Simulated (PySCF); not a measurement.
Field gradients from PBE0/pcSseg-1 densities (PySCF, non-relativistic) at GFN2-xTB geometries, isolated species, one conformer each; χzz is the principal value of largest magnitude, with Q(14N) = 0.02044 b. GFN2-xTB bond lengths can be off by several hundredths of an ångström, more for odd bonds, and the gradients follow them. The small basis limits the accuracy of the gradients.

(1) Rank these 14N sites by the size of the quadrupole coupling, smallest first.
A. N3 (pyridine-type nitrogen) in `[CH3:1][c:2]1[n:3][cH:4][n:5]([CH3:6])[c:7]1[CH3:8]`
B. N6 (pyrrole-type nitrogen) in `[CH3:1][CH2:2][c:3]1[cH:4][cH:5][n:6]([CH3:7])[n:8]1`
C. The imine nitrogen of `[H]/N=C\c1ccc(C(F)F)o1`
D. N6 (imine nitrogen) in `[H]/[N:1]=[CH:2]\[C@@H:3]1[CH2:4][CH:5]=[N:6][CH2:7][CH2:8]1`
E. N5 (primary amine nitrogen) in `[CH3:1][C:2]#[C:3][C@H:4]([NH2:5])/[CH:6]=[N:7]/[CH3:8]`
F. The nitrile nitrogen of `N#C[C@@H]1CC[C@]2(F)C[C@H]12`

## Answers

(1) B (3.494 MHz), A (4.374 MHz), F (4.644 MHz), C (4.859 MHz), D (5.370 MHz), E (5.635 MHz).

All sites together:

```tsv
nucleus	site	Vzz (au)	η	χzz (MHz)
14N	N3 (pyridine-type nitrogen) in [CH3:1][c:2]1[n:3][cH:4][n:5]([CH3:6])[c:7]1[CH3:8]	-0.911	0.07	-4.374
14N	N5 (primary amine nitrogen) in [CH3:1][C:2]#[C:3][C@H:4]([NH2:5])/[CH:6]=[N:7]/[CH3:8]	-1.173	0.24	-5.635
14N	the nitrile nitrogen of N#C[C@@H]1CC[C@]2(F)C[C@H]12	-0.967	0.01	-4.644
14N	the imine nitrogen of [H]/N=C\c1ccc(C(F)F)o1	-1.012	0.41	-4.859
14N	N6 (pyrrole-type nitrogen) in [CH3:1][CH2:2][c:3]1[cH:4][cH:5][n:6]([CH3:7])[n:8]1	-0.727	0.34	-3.494
14N	N6 (imine nitrogen) in [H]/[N:1]=[CH:2]\[C@@H:3]1[CH2:4][CH:5]=[N:6][CH2:7][CH2:8]1	-1.118	0.35	-5.370
```

Timing: 6 timed runs behind this (PBE0/pcSseg-1 NMR shielding; inputs of 15 to 18 atoms) needed 23 to 51 s of wall time each (median 30 s), on one thread of various Arm Neoverse and Intel Xeon processors. The hosts were shared with other jobs, which can slow a run.
